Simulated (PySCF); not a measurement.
# Telling isomers of C5H10Si2 apart by NMR

[PySCF: GIAO PBE0/pcSseg-1 shieldings; geometry: GFN2-xTB; no relativistic terms; one conformer; no solvent model; averaged over atoms made equivalent by symmetry, fast rotation or ring inversion]

Chemical shifts δ = σref − σ; TMS for 1H (σ = 31.72 ppm) and 13C (σ = 186.93 ppm), all at this level. Where no couplings were computed, multiplicities follow the n + 1 count of equivalent neighbours, and m marks all less simple cases (inequivalent or close neighbours, rings, F or P nearby). Shifts are as computed. Against solution values, carbons near 30 ppm lie about +3 ppm off and those near 130 ppm about +5 ppm. Of 1211 compounds with measured shifts, 218 miss one by over three times the rms of a fit or turn the order of signals round; such compounds aren't used in these exercises.

(1) Tabulate the signals of `[SiH3]CC1=CC=C[SiH2]1`, `C=C1C=CC[Si@H]1[SiH3]`, `CC#CC1[SiH2]C[SiH2]1` and their relative energies.

(2) What is the quickest way to tell [SiH3]CC1=CC=C[SiH2]1 from CC#CC1[SiH2]C[SiH2]1?

(3) What is the quickest way to tell C=C1C=CC[Si@H]1[SiH3] from CC#CC1[SiH2]C[SiH2]1?

(4) What is the quickest way to tell [SiH3]CC1=CC=C[SiH2]1 from C=C1C=CC[Si@H]1[SiH3]?

Answers

(1) 
```tsv
SMILES	carbon types	δC	δH	E rel. (kcal/mol)
[SiH3]CC1=CC=C[SiH2]1	1×C 3×CH 1×CH2	157.9, 153.7, 148.2, 129.0, 20.2	7.22 (m, 1H), 6.86 (d, 1H), 5.92 (m, 1H), 4.59 (m, 2H), 3.89 (t, 3H), 2.28 (q, 2H)	5.4
C=C1C=CC[Si@H]1[SiH3]	1×C 2×CH 2×CH2	157.1, 147.4, 146.6, 130.4, 20.4	6.58 (d, 1H), 6.41 (m, 1H), 6.19 (br s, 1H), 5.68 (br s, 1H), 4.74 (m, 1H), 3.44 (d, 3H), 2.12 (m, 1H), 1.88 (m, 1H)	0.0
CC#CC1[SiH2]C[SiH2]1	2×C 1×CH 1×CH2 1×CH3	84.7, 80.6, 6.6, 5.4, -7.8	5.05 (m, 2H), 4.85 (m, 2H), 2.28 (m, 1H), 1.97 (s, 3H), 0.58 (m, 1H), 0.54 (m, 1H)	17.1
```

Energies are electronic energies at PBE0/pcSseg-1 on these geometries, without zero-point or thermal terms, each for the one conformer computed, which needn't be the lowest.

(2) Both give the same number of carbon signals, but DEPT or the intensities differ. The first has an alkene CH at 157.9 ppm, the second an alkyne carbon (C) at 84.7 ppm. In the proton spectra the most deshielded non-exchanging signals are 7.22 (m, 1H) and 5.05 (m, 2H).

(3) Both give the same number of carbon signals, but DEPT or the intensities differ. The first has a fully substituted alkene carbon (C) at 157.1 ppm, the second an alkyne carbon (C) at 84.7 ppm. In the proton spectra the most deshielded non-exchanging signals are 6.58 (d, 1H) and 5.05 (m, 2H).

(4) Both give the same number of carbon signals, but DEPT or the intensities differ. The first has an alkene CH at 129.0 ppm, the second a terminal =CH2 carbon at 130.4 ppm. Their most deshielded carbons lie at 157.9 and 157.1 ppm. In the proton spectra the most deshielded non-exchanging signals are 7.22 (m, 1H) and 6.58 (d, 1H).

Time and hardware: 3 timed runs behind this (PBE0/pcSseg-1 NMR shielding; inputs of 17 atoms) needed 26 to 48 s of wall time each, on one thread of Arm Neoverse V2 (where recorded). Some hosts were shared with other jobs, which can slow a run.
